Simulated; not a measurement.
A set of 12 reactions (ligand exchange), with CCSD(T)/CBS values in kJ/mol:

| reaction | ΔE |
| --- | --- |
| `[CH3][W]([NH2])(=[S])=[S]` + HCl → `[NH2][W](=[S])(=[S])[Cl]` + CH₄ | -136.5 |
| `[SiH3]BO[SiH3]` + `[NH2][Sn][OH]` → `[NH2][Sn][O][SiH3]` + `BO[SiH3]` | -133.6 |
| `[GaH2][GaH2]` + H₂S → `[SH][GaH2]` + `[GaH3]` | -62.3 |
| `B[CH2][GeH2][CH3]` + HI → `[CH3][GeH2][I]` + `BC` | -82.8 |
| `[SeH][InH2]` + HI → `[InH2][I]` + H₂Se | -37.1 |
| `[SiH3][TeH]` + `NCN` → `NCN[SiH3]` + H₂Te | 15.5 |
| `[SiH3]BO[SiH3]` + `OCS` → `[SiH3]BOCS` + `O[SiH3]` | -16.1 |
| `OC[BH][AlH][SH]` + HBr → `OCBBr` + `[AlH2][SH]` | -123.3 |
| `F[Si]F` + `[SiH3]N[SiH3]` → `F[Si]N([SiH3])[SiH3]` + H–F | 65.0 |
| `C=C(F)[SiH2][O][AlH2]` + `N=C=O` → `O=C=[N][AlH2]` + `C=C(F)[SiH2]O` | 36.9 |
| `P[SiH2]Cl` + H₂Se → `Cl[SiH2][SeH]` + PH₃ | -39.6 |
| `[OH][Ge]([OH])([SiH3])[Cl]` + `CC(=N)O` → `C/C(O)=N\[SiH3]` + `[OH][GeH]([OH])[Cl]` | -22.7 |

Computed with an electronic-structure code on PBE0-D4/def2-TZVP structures; ΔE is electronic, products minus reactants. CBS: MP2 limit from def2 TZ/QZ plus the TZ coupled-cluster correction, frozen cores. This one scheme is used for every species. DFT in def2-TZVPP. B3LYP here is the variant with VWN-RPA as its local correlation; programs differ in this. def2 core potentials past Kr. For Br, Ga, Ge, I, In, Se, Sn, Te, W outer-core shells are correlated without core-valence functions, which leaves a few kJ/mol of doubt a bond. Scalar relativity is left out up to krypton. Each species was taken in one conformer, which may not be the lowest. Close contacts that the SMILES don't draw, and that count in the energies: B···O 1.69 Å in `OC[BH][AlH][SH]`; Al···F 2.08 Å in `C=C(F)[SiH2][O][AlH2]`.

Task: Give the mean, mean absolute and largest difference (level minus CCSD(T)/CBS, kJ/mol) for: PBE-D4, B3LYP-D4, ωB97X-V, ωB97M-V, B2PLYP, PBE, r2SCAN, B3LYP, HF/def2-TZVPP, MP2/def2-TZVPP, SCS-MP2/def2-TZVPP, CCSD(T)/def2-TZVPP, MP2/def2-QZVPP, SCS-MP2/def2-QZVPP. (An estimate is asked.)

Result: The calculation gave: 
| level | mean | mean absolute | largest |
| --- | --- | --- | --- |
| PBE-D4 | 5.3 | 8.1 | 25.8 |
| B3LYP-D4 | -1.1 | 3.2 | -8.1 |
| ωB97X-V | 0.2 | 3.1 | 9.2 |
| ωB97M-V | 0.2 | 2.4 | 8.1 |
| B2PLYP | -2.4 | 5.0 | 13.5 |
| PBE | 5.6 | 8.8 | 28.3 |
| r2SCAN | 0.2 | 3.6 | -10.9 |
| B3LYP | -0.7 | 6.3 | 22.3 |
| HF/def2-TZVPP | -11.0 | 16.8 | -43.6 |
| MP2/def2-TZVPP | -4.3 | 5.2 | -16.5 |
| SCS-MP2/def2-TZVPP | -4.2 | 5.2 | -11.8 |
| CCSD(T)/def2-TZVPP | 1.0 | 2.9 | 8.0 |
| MP2/def2-QZVPP | -4.9 | 5.0 | -17.9 |
| SCS-MP2/def2-QZVPP | -4.8 | 5.6 | -12.9 |

The largest T1 diagnostic in the set is 0.022, for `[CH3][W]([NH2])(=[S])=[S]` (customary mark 0.02).

CCSD(T)/CBS is a level of theory with its own doubt, and the functionals carry their triple-zeta basis error, so these figures describe this set and don't rank the functionals.

Wall-clock times of runs on species here (2 to 13 atoms): PBE-D4/def2-TZVPP single point (45 runs), 0.2 to 4 s each on 2 to 4 threads; B3LYP-D4/def2-TZVPP single point (45 runs), 0.25 to 8 s each on 2 to 4 threads; wB97X-V/def2-TZVPP single point (45 runs), 0.4 to 13 s each on 2 to 4 threads; wB97M-V/def2-TZVPP single point (45 runs), 0.55 to 20 s each on 2 to 4 threads; CCSD(T)/def2-TZVPP single point (45 runs), 0.25 s to 9.7 min each on 2 to 4 threads, plus one NVIDIA H100 GPU for 3 of the runs; PBE0-D4/def2-TZVP vibrational analysis (39 runs), 1.2 s to 3.6 min each on 2 to 4 threads. They ran on various AMD EPYC, Arm Neoverse and Intel Xeon processors (where recorded). Some hosts and some GPUs were shared, so the times are rough. The program was a development build.
